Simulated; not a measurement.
Values are calculated unless marked as measured or tabulated.
Species: Po50+. Configuration: [Ar] 3d10 4s2 4p4.

Code: a radial shooting solver on a logarithmic mesh with Libxc functionals. Model: Dirac Kohn-Sham, BLYP, spin-unpolarised, spherical densities, finite nucleus; open shells fill j = l - 1/2 first; Fermi nuclear charge, rms radius 5.5628 fm.

Energy parts (hartree):
| part | energy |
|---|---|
| total | -20409.2116 |
| kinetic | 24258.0827 |
| electron-nucleus | -48238.6692 |
| Hartree | 3874.3664 |
| exchange-correlation | -302.9915 |

Orbitals (lengths in bohr, moments of r in powers of bohr; r(90%) holds 90 % of the orbital's charge):
orbital  occ.  eigenvalue (hartree)  r(90%)  <1/r>       <r^4>
1s1/2       2             -3517.310  0.0285  105.1   3.139e-07
2s1/2       2             -713.9439   0.102  26.15  0.00004419
2p1/2       2             -690.6621  0.0886  26.11  0.00002585
2p3/2       4             -600.1650   0.101  20.55  0.00004282
3s1/2       2             -242.7586   0.243  9.739    0.001488
3p1/2       2             -232.4447   0.235  9.651    0.001271
3p3/2       4             -211.3628   0.256  8.199    0.001803
3d3/2       4             -194.8766   0.230  8.082    0.001142
3d5/2       6             -190.3645   0.236  7.764    0.001265
4s1/2       2             -116.0450   0.469  4.691     0.02121
4p1/2       2             -111.5250   0.467  4.619     0.02064
4p3/2       2             -104.4785   0.497  4.120     0.02665

The highest occupied level is 4p3/2 at -2843.0 eV. For comparison, the ionisation energy in NIST's Atomic Spectra Database is 2873 eV (theoretical). In exact Kohn-Sham theory the highest level is minus the ionisation energy; the functional's error, spin-orbit coupling or QED terms that a run lacks, the filling of open shells and the uncertainty of a tabulated value can all part the two. The density falls to 0.001 e/bohr^3 at r = 0.87 bohr.

Beside tabulated values, note that spin-unpolarised runs miss the spin-polarisation part of the exchange energy of open shells.

The calculation behind this took 0.07 s of wall time on one thread (processor not recorded).
